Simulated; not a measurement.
Calculated with an electronic-structure code (gas phase, PBE0-D4/def2-TZVP geometries, no zero-point term in ΔE). CCSD(T)/CBS is the MP2 limit (def2-TZVPP, def2-QZVPP) plus CCSD(T) − MP2 in def2-TZVPP, frozen cores. This one scheme is used for every species. DFT in def2-TZVPP. HSE06 is defined as in plane-wave codes. For Ga outer-core shells are correlated without core-valence functions, which leaves a few kJ/mol of doubt a bond. Scalar relativity is left out up to krypton. Each species was taken in one conformer, which may not be the lowest.

`[NH2][Ga]([SH])[SH]` + CH₄ → `[CH3][Ga]([NH2])[SH]` + H₂S  (formal exchange of groups at a Ga–S bond)

`[NH2][Ga]([SH])[SH]`:

Z-matrix (Å, degrees):
```
N
Ga 1 1.807
H 1 1.005 2 122.8
H 1 1.005 2 122.8 3 161.9
S 2 2.200 1 118.3 3 10.0
S 2 2.200 1 118.3 3 -171.9
H 5 1.342 2 94.2 1 178.4
H 6 1.342 2 94.2 1 -178.5
```

CH₄:

```xyz
5

C     0.000    0.000    0.000
H     0.168   -0.565   -0.916
H    -1.067    0.185    0.122
H     0.529    0.951   -0.057
H     0.369   -0.571    0.852
```

`[CH3][Ga]([NH2])[SH]`:

Cartesian coordinates in Å:
```
C 0.585 -1.667 -0.174
Ga -0.287 0.065 0.070
N 0.591 1.643 -0.106
S -2.436 0.185 0.586
H -0.118 -2.485 -0.014
H 0.988 -1.748 -1.186
H 1.413 -1.778 0.528
H 0.168 2.547 0.014
H 1.567 1.711 -0.338
H -2.470 1.527 0.621
```

H₂S:

```xyz
3

S     0.017   -0.118   -0.608
H     0.405   -0.797    0.481
H    -0.422    0.915    0.127
```

```
         level  ΔE (eV)
       ωB97M-V     1.01
         HSE06     1.04
 HF/def2-QZVPP     1.09
MP2/def2-QZVPP     1.03
```

**Question.** What does CCSD(T)/CBS give? (Best estimate.)

**Answer.** Computed: +1.00 eV. The listed levels differ from it by 0.01, 0.04, 0.09, 0.03 eV.

Largest T1 diagnostic among the species: 0.012.

Leaving LDA and LC-ωPBE aside and taking each functional with its dispersion term where it has one, the values, not all of them listed here, spread over 0.08 eV, from ωB97M-V to BHLYP-D4. LDA lies −0.04 eV from PBE without D4. From BLYP to BHLYP (50 % exact exchange), in def2-TZVPP and without D4, ΔE moves by +0.05 eV. At CCSD(T), def2-SVP lies +0.07 eV from the extrapolated value and def2-TZVPP +0.00 eV.

CCSD(T)/CBS has its own doubt, a few kJ/mol and more with outer-core shells, so smaller differences from it don't rank the levels.

Wall-clock times of runs on species here (3 to 10 atoms): PBE0-D4/def2-TZVPP single point (4 runs), 0.25 to 4.2 s each on 2 to 4 threads; CCSD(T)/def2-SVP single point (4 runs), 0.15 to 8 s each on 2 to 4 threads; B97M-V/def2-TZVPP single point (4 runs), 0.55 to 9.5 s each on 2 to 4 threads; wB97M-V/def2-TZVPP single point (4 runs), 0.7 to 15 s each on 2 to 4 threads; CCSD(T)/def2-QZVPP single point (2 runs), 4.8 to 8 s each on 2 threads; PBE0-D4/def2-TZVP vibrational analysis (4 runs), 1.7 to 82 s each on 2 to 4 threads, plus one NVIDIA H100 GPU for one of the runs. The processor was AMD EPYC 7R13 (where recorded). Some hosts and some GPUs were shared with other jobs. The program was a development build.
